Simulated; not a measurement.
Saddle point of CH4BFO, closed shell (CH₄BFO ([CH3][B]([OH])[F]) → BOF + CH₄; bonds formed: C2–H4; bonds broken: B1–C2, O3–H4), PBE0-D4/def2-TZVP structure:

| atom | x (Å) | y (Å) | z (Å) |
| --- | --- | --- | --- |
| B1 | -0.9374 | -0.0976 | -0.4715 |
| C2 | 0.6223 | 0.1408 | 0.4347 |
| O3 | -0.7672 | -0.7919 | -1.5252 |
| H4 | 0.3369 | -0.4937 | -0.6778 |
| F5 | -1.9017 | 0.5180 | 0.1889 |
| H6 | 1.6291 | -0.2226 | 0.1915 |
| H7 | 0.6675 | 1.2282 | 0.4586 |
| H8 | 0.3506 | -0.2810 | 1.4008 |

Energies are electronic, without zero-point energy. Barriers and step energies count from the start structure reached by relaxing down the imaginary mode; all methods use the PBE0-D4 structures, on which another method's saddle can fall below an end. Computed with an electronic-structure code (basis: def2-TZVPP, with def2-QZVPP for the basis limit); correlated methods freeze the cores. B3LYP uses VWN-RPA correlation. Extrapolation: Hartree–Fock as exp(−7.88 √X), correlation as X^−2.97.

| method | barrier (kJ/mol) | step energy (kJ/mol) |
| --- | --- | --- |
| SPW92 | 235.9 | 145.3 |
| PBE-D4 | 244.5 | 107.6 |
| BLYP-D4 | 256.1 | 85.4 |
| r2SCAN-D4 | 262.4 | 116.5 |
| B97M-V | 277.5 | 109.1 |
| PBE0-D4 | 270.9 | 124.6 |
| B3LYP-D4 | ? | 102.6 |
| r2SCAN0-D4 | 280.8 | 128.8 |
| BHLYP-D4 | 306.9 | 120.5 |
| CAM-B3LYP-D4 | ? | 114.8 |
| wB97X-V | ? | 120.2 |
| wB97M-V | 280.0 | 115.7 |
| B2PLYP | 278.0 | 100.8 |
| PBE-QIDH | 283.6 | 126.1 |
| RPA on PBE | 281.1 | 101.0 |
| HF | 351.1 | 114.8 |
| MP2 | 273.9 | 104.0 |
| CCSD | 298.4 | 113.6 |
| CCSD(T) | 285.3 | 110.2 |

Task: Fill in the withheld barriers. (Judge from chemistry; the value comes from the calculation.)

Result: Computed: B3LYP-D4 276.7; CAM-B3LYP-D4 285.0; wB97X-V 284.0 kJ/mol. Each is the energy of the saddle less that of the start structure, by the same method.

For comparison, the barrier by CCSD(T) at an estimated basis limit (MP2 extrapolated from triple and quadruple zeta, plus CCSD(T) − MP2 in triple zeta) is 284.4 kJ/mol.

The T1 diagnostic stays at or below 0.016.

Labels in which every atom is bracketed show which atoms are joined, not bond orders.

For scale, one of the runs: CCSD(T)/def2-TZVPP, 180 basis functions, launched by `dft run in.yaml --threads 2 --pin off --events-out ev --progress --plain --max-ram 4352MiB`. Time: 53 s of wall clock on 2 CPU threads of an Arm Neoverse V2; the host was shared. Peak host memory: 1.9 GiB.
